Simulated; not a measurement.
Isoelectronic series with 33 electrons, each ion in its NIST ground configuration. Calculated with a radial shooting solver on a logarithmic mesh with Libxc functionals: Dirac Kohn-Sham, PBE, spin-unpolarised, spherical densities, point nucleus; open shells are shared between the two j in proportion to 2j + 1. Total energies (hartree) and orbital eigenvalues (Ry):

| ion | configuration | E (hartree) | 4p3/2 | 4p1/2 |
|---|---|---|---|---|
| As | [Ar] 3d10 4s2 4p3 | -2260.92798 | -0.37530 | -0.39534 |
| Sr5+ | [Ar] 3d10 4s2 4p3 | -3172.82819 | -5.82586 | -5.93706 |
| Tc10+ | [Ar] 3d10 4s2 4p3 | -4255.76015 | -14.93961 | -15.23504 |
| Cd15+ | [Ar] 3d10 4s2 4p3 | -5513.01268 | -27.39265 | -28.00901 |
| I20+ | [Ar] 3d10 4s2 4p3 | -6949.16030 | -43.11478 | -44.24393 |
| Ce25+ | [Ar] 3d10 4s2 4p3 | -8569.8689 | -62.09133 | -63.99341 |
| Eu30+ | [Ar] 3d10 4s2 4p3 | -10381.9862 | -84.33014 | -87.34909 |
| Er35+ | [Ar] 3d10 4s2 4p3 | -12393.7387 | -109.8514 | -114.4340 |
| Ta40+ | [Ar] 3d10 4s2 4p3 | -14615.0218 | -138.6835 | -145.4028 |
| Pt45+ | [Ar] 3d10 4s2 4p3 | -17057.8050 | -170.8618 | -180.4468 |
| Bi50+ | [Ar] 3d10 4s2 4p3 | -19736.7019 | -206.4268 | -219.8007 |
| Ra55+ | [Ar] 3d10 4s2 4p3 | -22669.7822 | -245.4244 | -263.7543 |
| Np60+ | [Ar] 3d10 4s2 4p3 | -25879.7680 | -287.9049 | -312.6695 |
| Cf65+ | [Ar] 3d10 4s2 4p3 | -29395.8539 | -333.9225 | -367.0051 |
| Lr70+ | [Ar] 3d10 4s2 4p3 | -33256.6091 | -383.5346 | -427.3574 |

Time and hardware: 15 timed runs behind this took 0.11 to 0.13 s of wall time each (median 0.12 s), on one thread (processor not recorded).
